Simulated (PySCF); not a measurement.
H8Ga2N2, singlet, at a GFN2-xTB geometry (such geometries of metal compounds can be far from the true shape). Base run: PBE/def2-SVP run with PySCF.

The PySCF input:
```python
from pyscf import gto, scf, dft

mol = gto.M(
    atom='''
Ga    1.43325674   -0.04914120   -0.01242721
Ga   -1.43330578    0.04905814    0.00469389
N     0.04892703    1.42856293   -0.00184163
H     0.06542587    2.05140408   -0.81181597
H     0.07482363    2.04206859    0.81518357
H     2.19582426   -0.06052477    1.32822993
H     2.14622730   -0.08849423   -1.37917965
N    -0.04875191   -1.42826630    0.02946082
H    -0.07543448   -2.06835750   -0.76667550
H    -0.06420360   -2.02407951    0.85973660
H    -2.17881498    0.08933648    1.35435831
H    -2.16355380    0.05914519   -1.35343865
''',
    basis='def2-svp',
    verbose=3,
)

mf = dft.RKS(mol)
mf.xc = 'pbe'
mf.kernel()
```

Each row names what was changed in the base input (with any setting that the change needs).

```tsv
change	ΔE vs base (mEh)	fitting functions	dipole (D)
base	0.000	-	0.06
auxbasis = cc-pvqz-jkfit	-0.140	1056	0.06
auxbasis = def2-svp-ri	-19543.8	462	0.06
auxbasis = default (with mf = mf.density_fit())	-0.671	302	0.06
auxbasis = cc-pvtz-ri	-19655.3	734	0.06
auxbasis = even-tempered beta=2.0	-0.067	1074	0.06
auxbasis = cc-pvdz-jkfit	-0.188	666	0.06
auxbasis = def2-universal-jfit	-0.671	302	0.06
auxbasis = even-tempered beta=1.6	-0.005	1580	0.06
auxbasis = def2-tzvp-ri	-19528.0	590	0.06
```

A fitting set is made for a task (jfit for Coulomb, jkfit for Coulomb and exchange, ri for correlation) and for a family of orbital bases.
